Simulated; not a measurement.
Reactions of `O[SiH2]C(F)Cl`.

Gas-phase electronic energies from the program, PBE0-D4/def2-TZVP geometries. CBS: MP2 limit from def2 TZ/QZ plus the TZ coupled-cluster correction, frozen cores. This one scheme is used for every species, atoms too. Open shells (•) are unrestricted, without spin–orbit coupling. Spin–orbit coupling would lower the free atoms: a little for C, Cl, F, O, Si. One conformer a species, not always the lowest.

Order these by ΔE at CCSD(T)/CBS, lowest first. (Best estimate.)
A. `O[SiH2]C(F)Cl` + CH₄ → `C[SiH2]C(F)Cl` + H₂O
B. `O[SiH2]C(F)Cl` + SiH₄ → `O[SiH2]C([SiH3])Cl` + H–F
C. `O[SiH2]C(F)Cl` + propane → `CCC[SiH2]O` + `FCCl`
D. `O[SiH2]C(F)Cl` + H–F → `F[SiH2]C(F)Cl` + H₂O
E. `O[SiH2]C(F)Cl` → `OC(F)Cl` + `[SiH2]`
F. `O[SiH2]C(F)Cl` + `O[SiH2]F` → `O[SiH2]O[SiH2]F` + `FCCl`
G. `O[SiH2]C(F)Cl` + `BO` → `BOC(F)Cl` + silanol
H. `O[SiH2]C(F)Cl` → C• + Cl• + F• + 4 H• + O• + Si•

F (-1.45 eV), B (-1.04 eV), D (-0.35 eV), C (-0.04 eV), G (+0.46 eV), A (+0.97 eV), E (+3.59 eV), H (+32.51 eV).

Largest T1 diagnostic: 0.014, for `[SiH2]`.

Wall-clock times of runs on species here: PBE0-D4/def2-TZVP vibrational analysis (14 runs), 0.8 s to 2.7 min each. They ran on 2 to 4 threads of Arm Neoverse V1 or Arm Neoverse V2 (where recorded). Some shared hosts; development build.
